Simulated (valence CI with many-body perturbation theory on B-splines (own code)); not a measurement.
Values are calculated unless marked as measured or tabulated.
# Sg43+ in three bases

Method: valence CI with perturbative core correlation (CI+MBPT): three valence electrons over a frozen Dirac-Fock core [Kr] 4d10 4f14, a basis of 9 s, 9 p, 8 d, 6 f, 3 g, 1 h functions for each j, with the one-electron correlation potential Σ1 (screened to all orders), the two-electron term Σ2, the three-electron term Σ3, Breit, model QED; selected single and double excitations, second order for the rest, scaled by the run's own slope (own B-spline code, finite nucleus).

The last digits are not significant, and no measured levels were compared; by estimate large intervals hold to a few tenths of a per cent, small ones and those within an open d or f shell to about a per cent. The list stops below the first excitations out of the core. The start configuration was taken from a lighter ion of the sequence.

The reference run has the lowest level (5s^2 5p1/2) J=1/2 and an ionisation energy of 1859.80 eV. Its largest variational space holds 4299 state functions.

Levels are named by their leading jj configuration (3d3/2^4 stands for four electrons in 3d with j = 3/2), which in mixed levels can hold well under half, so a name can repeat and another be missing. Letters in brackets count levels of one name in rising energy.

Changed runs:
A. basis 6 s, 6 p, 5 d, 3 f, 1 g
B. basis 5 s, 5 p, 4 d, 2 f

Excitation energies of the reference run in cm⁻¹, and shifts in cm⁻¹:

```csv
Level,Reference,A,B
(5s 5p1/2^2) J=1/2,797851,+12,+55
(5s^2 5p3/2) J=3/2,1517490,-90,-154
(5s 5p1/2 5p3/2) J=3/2 [a],2224650,-269,-605
(5s 5p1/2 5p3/2) J=5/2,2281640,-123,-180
(5s 5p1/2 5p3/2) J=3/2 [b],2351280,-10,+134
(5s 5p1/2 5p3/2) J=1/2,2356650,-20,+67
Ionisation energy (eV),1859.80,-0.041,-0.09
```

Run times: 3 timed runs behind this took 64 to 83 s of wall time each, on one thread of Arm Neoverse V1. The hosts were shared with other jobs.
